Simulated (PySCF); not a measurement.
**Dipole response of At⁴⁷⁺ (astatine, charge +47)**

[Kr] 4d2, high-spin 3F determinant. Calculation: PySCF 2.14, in an uncontracted even-tempered set (18 s from 5.9 bohr⁻², ratio 2.5; 14 p from 7.6 bohr⁻², ratio 2.5; 8 d from 7.6 bohr⁻², ratio 2.5; 4 f from 31 bohr⁻², ratio 2.7; 3 g from 47 bohr⁻², ratio 2.7); scalar relativity by spin-free X2C-1e. Coupled (time-dependent) response in atomic units; α is the mean over directions.

```
method  mean α (bohr³)  C₆ (like pair)      S(−4)
   UHF         0.02198        0.005542  0.0001320
```

S(−4) is the Cauchy moment in α(ω) = α(0) + S(−4) ω² + …

Spin-orbit coupling is absent.

α(iu) at UHF:

```tsv
u (hartree)	α(iu) (bohr³)
0	0.02198
2.00	0.02147
4.00	0.02008
8.00	0.01616
12.0	0.01251
16.0	0.009797
20.0	0.007891
30.0	0.005167
40.0	0.003797
60.0	0.002448
100	0.001370
```

A single London oscillator, α(iu) = α/(1 + u²/ω²), gives C₆ = (3/4) ω α². Matching the computed C₆ needs ω = 4 × 0.005542 / (3 × 0.02198²) = 15.3 hartree.

For an ion, C₆ is the dispersion term alone; charge-induced terms of lower order in 1/R come first.

Spin-orbit coupling is strong in this species (close to jj coupling), so the high-spin LS determinant is a model state, not a physical level.
